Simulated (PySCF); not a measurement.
All of these have the formula C4H9NOSi2. Theory: PySCF 2.14.0, density-fitted response routines, TDDFT CAM-B3LYP/def2-SVPD, vertical, gas phase, core orbitals frozen in the response. Geometries: GFN2-xTB; one conformer of each isolated species. Triplets are in the Tamm–Dancoff approximation.

A. `[SiH3][SiH2]CC1=NC=CO1`
B. `[SiH3]Nc1coc([SiH3])c1`
C. `O=CN[Si@@H]1C=CC[SiH2]1`

Lowest singlet levels (six at most, fewer where fewer were computed) with oscillator strengths:

1. 6.11 eV (f 0.247); 6.57 eV (f 0.016); 6.60 eV (f 0.018); 6.99 eV (f 0.043); 7.11 eV (f 0.029); 7.13 eV (f 0.007); T1 4.17 eV
2. 5.72 eV (f 0.004); 6.01 eV (f 0.010); 6.53 eV (f 0.115); 6.72 eV (f 0.018); 6.88 eV (f 0.023); 7.04 eV (f 0.004); T1 4.35 eV
3. 5.15 eV (f 0.115); 5.18 eV (f 0.014); 5.91 eV (f 0.005); 6.28 eV (f 0.000); 6.34 eV (f 0.059); 6.37 eV (f 0.031); T1 3.49 eV

Question: Match each spectrum to its molecule.

Answer: 1 = A, 2 = C, 3 = B.
- A: S1 at 6.11 eV, HOMO→LUMO (88%); Löwdin shares by element: HOMO carbon 62% or more, nitrogen 12% (atoms not listed hold the other 26%); LUMO carbon 29% or more, oxygen 14%, nitrogen 11% (atoms not listed hold the other 46%); HOMO -8.35 and LUMO 0.76 eV.
- B: S1 at 5.15 eV, HOMO→LUMO (89%); Löwdin shares by element: HOMO carbon 54% or more, nitrogen 22% (atoms not listed hold the other 24%); LUMO carbon 47% or more, oxygen 14% (atoms not listed hold the other 39%); HOMO -7.10 and LUMO 0.83 eV.
- C: S1 at 5.72 eV, HOMO→LUMO+3 (24%), HOMO-2→LUMO+3 (20%), HOMO-3→LUMO+3 (15%); Löwdin shares by element: HOMO silicon 35%, oxygen 20%, carbon 10% or more (atoms not listed hold the other 35%); LUMO carbon 34% or more, silicon 30% (atoms not listed hold the other 36%); HOMO -8.73 and LUMO 0.61 eV.

Run times: 3 timed runs behind this (TDDFT CAM-B3LYP/def2-SVPD; inputs of 17 atoms) needed 35 s to 2.3 min of wall time each, on one thread of AMD EPYC 9B45 or Arm Neoverse N1. The hosts were shared with other jobs.
